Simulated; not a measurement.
The numbers below are computed, except where a source is named.
Isoelectronic series with 32 electrons, each ion in its NIST ground configuration. Code: a radial shooting solver on a logarithmic mesh with Libxc functionals. Model: scalar-relativistic Kohn-Sham, SCAN, spin-polarised, spherical densities, finite nucleus; open shells are filled with parallel spins first (spin-orbit coupling, left out, can overturn this in heavy ions); meta-GGA in the generalised Kohn-Sham scheme; Fermi nuclear charge, rms radius of each element as measured or else 0.836 A^(1/3) + 0.57 fm. Total energies (hartree) and mean radii <r> (bohr):

| ion | configuration | E (hartree) | 4p up | 4s down | 4s up |
|---|---|---|---|---|---|
| Pb50+ | [Ar] 3d10 4s2 4p2 | -19030.4864 | 0.3514 | 0.3411 | 0.3413 |
| Th58+ | [Ar] 3d10 4s2 4p2 | -23687.1908 | 0.3087 | 0.2972 | 0.2973 |
| Cf66+ | [Ar] 3d10 4s2 4p2 | -29036.5894 | 0.2745 | 0.2611 | 0.2613 |
| Sg74+ | [Ar] 3d10 4s2 4p2 | -35185.8941 | 0.2464 | 0.2307 | 0.2310 |

Timing: 4 timed runs behind this took 0.22 to 1.5 s of wall time each, on one thread (processor not recorded).
